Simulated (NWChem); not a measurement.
# AlAsH5F; SMILES of its parts [AsH3].[AlH2][F]

```xyz
8

Al    -0.6630     1.5010     0.0000
H     -1.4166     1.5276     1.4133
H     -1.4170     1.5286    -1.4132
F      0.9508     2.0360     0.0000
As     0.0588    -1.0755     0.0000
H      0.9423    -1.5772     1.1362
H      0.9355    -1.5805    -1.1401
H     -0.9228    -2.2431     0.0044
```
Atoms are numbered in this order, from 1.

All runs: NWChem. Structure relaxed at the PBE-D3(BJ)/def2-SVP level. Level r2SCAN/def2-SVP: energy and gradient on several grids; changes count from the extra-fine grid, which is no exact limit either.

Question: Which is the coarsest grid (xfine; medium; fine; coarse; xcoarse) from which on the energy stays within 100 μHa and each gradient component within 200 μHa/bohr of xfine?

Answer: fine.
```tsv
grid	size of the energy change (μHa)	largest change of a gradient component (μHa/bohr)	time, medium = 1 (rough)
xcoarse	10000	6000	about 1
coarse	200	1000	about 1
medium	200	300	about 1
fine	10	70	about 1
xfine	< 10	< 30	2
```
